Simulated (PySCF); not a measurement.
Species: `COC1=PC=C(N(C)C)S1`. The columns A, B, C and D hold Mulliken, IAO, Hirshfeld and ESP-fitted charges (e) of one PBE0/pcSseg-1 density (PySCF), in a shuffled order. Coordinates in Å (GFN2-xTB); the density's dipole moment is (-1.98, -0.61, 0.11) D.

```
atom       x       y       z       A       B       C       D
  C1   4.232   0.048  -0.682  -0.174  -0.047  -0.207  -0.036
  O2   3.156  -0.767  -0.296  -0.185  -0.448  -0.304  -0.113
  C3   1.955  -0.143  -0.291  +0.181  -0.197  -0.191  -0.022
  P4   1.613   1.482  -0.711  -0.237  +0.376  +0.228  -0.006
  C5  -0.113   1.297  -0.397  -0.166  -0.421  -0.483  -0.179
  C6  -0.580   0.099   0.048  -0.074  +0.093  -0.022  +0.021
  N7  -1.866  -0.192   0.429  +0.018  -0.674  -0.175  -0.062
  C8  -2.275  -1.576   0.477  -0.366  -0.090  -0.309  -0.069
  C9  -2.895   0.767   0.101  -0.331  -0.073  -0.304  -0.060
 S10   0.635  -1.155   0.213  -0.046  +0.241  +0.290  +0.088
 H11   5.120  -0.580  -0.661  +0.134  +0.133  +0.165  +0.057
 H12   4.074   0.447  -1.691  +0.107  +0.122  +0.142  +0.038
 H13   4.345   0.891   0.009  +0.110  +0.121  +0.143  +0.039
 H14  -0.755   2.146  -0.555  +0.196  +0.120  +0.160  +0.036
 H15  -2.373  -2.018  -0.522  +0.149  +0.112  +0.129  +0.035
 H16  -3.234  -1.645   0.988  +0.141  +0.122  +0.152  +0.053
 H17  -1.541  -2.150   1.041  +0.162  +0.149  +0.153  +0.038
 H18  -3.836   0.433   0.532  +0.160  +0.119  +0.151  +0.053
 H19  -2.643   1.734   0.537  +0.104  +0.133  +0.153  +0.049
 H20  -3.024   0.891  -0.981  +0.118  +0.109  +0.129  +0.038
```

Problem. Which column most likely holds the ESP-fitted charges?

Solution. A. Σ q r misses the density's dipole by 0.02 D (A), 1.00 D (D), 1.28 D (C), 3.25 D (B). Charges fitted to the outside potential are the only set here that is tied to the molecule's multipoles.

Problem. And the Hirshfeld charges?

Solution. D. The mean sizes are 0.055 e (D), 0.158 e (A), 0.195 e (B), 0.199 e (C), and Hirshfeld charges are commonly the smallest of these schemes.

As computed, A = ESP-fitted, B = Mulliken, C = IAO, D = Hirshfeld. Hydrogens on carbon: ESP-fitted +0.10 to +0.20, Mulliken +0.11 to +0.15, IAO +0.13 to +0.16, Hirshfeld +0.03 to +0.06 e.

The Hirshfeld scheme weights the molecular density at each point by an atom's share of the summed free-atom densities. The ESP scheme fits charges at the nuclei, held to the total charge, to the electrostatic potential on points at 1.4 to 2.0 times the van der Waals radii.

The structure is a single GFN2-xTB conformer in the gas phase; no vibrational or solvent corrections.

Shape of the structure used: `[CH3:1][O:2][c:3]1[p:4][cH:5][c:6]([N:7]([CH3:8])[CH3:9])[s:10]1`: C1–O2–C3–P4 1°, C5–C6–N7–C8 161°.

Timing: the PBE0/pcSseg-1 NMR shielding run behind this (20 atoms in its input) needed 51 s on one thread of Arm Neoverse V2, with a peak memory of 1.1 GiB. The host was shared with other jobs, which can slow a run.
